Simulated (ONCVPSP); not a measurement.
# Ti ONCV: all-electron and pseudo phase curves

- Element: Ti (Z = 22)
- Generator: ONCVPSP 4.0.1
- Type: optimised norm-conserving Vanderbilt (ONCV)
- Functional: LDA (Perdew-Wang 92)
- Relativity: scalar-relativistic
- Frozen core: [Ne] 3s2
- Valence charge: 10
- Reference configuration: 3p6 3d3 4s1
- Partial waves: 4s: rc 2.20 bohr, ncon 3, nbas 7, qcut 3.5 1/bohr, 2 projectors, debl 2.1 Ha; 3p: rc 1.35 bohr, ncon 4, nbas 8, qcut 11.1 1/bohr, 2 projectors, debl 1.9 Ha; 3d: rc 2.20 bohr, ncon 4, nbas 9, qcut 6.4 1/bohr, 2 projectors, debl 0.9 Ha
- Local potential: polynomial inside 1.35 bohr (lpopt 2, dvloc0 0 Ha)
- Core correction: none

The phase is arctan(r·R′/R) of the radial function R(r), unwrapped; energies in Ha, scanned from -3 to 5 Ha. A pole is an energy at which the radial function vanishes at the test radius. The pseudo phase is shifted by a multiple of π to meet the all-electron one at the reference energy, and phase errors are pseudo minus all-electron; the curves can meet again beyond the range given. Levels narrower than the energy grid can be missing from the lists of poles. Where the grid stepped over a known ghost or core level, its pole and its step of π were put in at the level’s energy.

**Question.** For each channel, where are the poles, and over which energies does the pseudopotential scatter like the atom?

**Answer.**

```
channel  radius (bohr)  reference energy (Ha)  poles, all-electron  poles, pseudo  unbroken range about the reference energy with phases within 0.05 rad  phase error 1 Ha above the reference energy (rad)
      s           2.24                  -0.14          -2.11, 2.27    -0.29, 2.28                                                            -0.2 to 3.9                                             +0.006
      p           1.37                  -1.31                 0.16           0.16                                                        the whole range                                             -0.000
      d           2.24                  -0.08           0.22, 3.43     0.22, 3.56                                                              below 4.4                                             +0.000
```

Note: ghosts flagged at negative energy: s at -7.8 eV; no localised positive-energy state flagged. A true bound ghost makes a file unfit for plane-wave use.

Phases in the d channel:

| E (Ha) | all-electron | pseudo |
| --- | --- | --- |
| -2.98 | 1.349 | 1.349 |
| -2.76 | 1.338 | 1.338 |
| -2.54 | 1.326 | 1.326 |
| -2.32 | 1.312 | 1.312 |
| -2.10 | 1.295 | 1.295 |
| -1.88 | 1.274 | 1.274 |
| -1.66 | 1.249 | 1.249 |
| -1.44 | 1.216 | 1.216 |
| -1.22 | 1.171 | 1.171 |
| -1.00 | 1.104 | 1.104 |
| -0.78 | 0.994 | 0.994 |
| -0.56 | 0.770 | 0.770 |
| -0.34 | 0.153 | 0.153 |
| -0.12 | -0.938 | -0.938 |
| 0.10 | -1.437 | -1.437 |
| 0.32 | -1.661 | -1.661 |
| 0.54 | -1.827 | -1.827 |
| 0.76 | -2.015 | -2.015 |
| 0.98 | -2.318 | -2.318 |
| 1.20 | -2.901 | -2.899 |
| 1.42 | -3.649 | -3.645 |
| 1.64 | -4.093 | -4.088 |
| 1.86 | -4.312 | -4.307 |
| 2.08 | -4.435 | -4.430 |
| 2.30 | -4.514 | -4.508 |
| 2.52 | -4.571 | -4.564 |
| 2.74 | -4.614 | -4.607 |
| 2.96 | -4.650 | -4.641 |
| 3.18 | -4.681 | -4.670 |
| 3.40 | -4.709 | -4.695 |
| 3.62 | -4.736 | -4.718 |
| 3.84 | -4.763 | -4.740 |
| 4.06 | -4.792 | -4.762 |
| 4.28 | -4.824 | -4.784 |
| 4.50 | -4.864 | -4.808 |
| 4.72 | -4.916 | -4.834 |
| 4.94 | -4.992 | -4.864 |

Timing: the ONCVPSP run behind this took 4.2 s of wall time on one thread (processor not recorded).
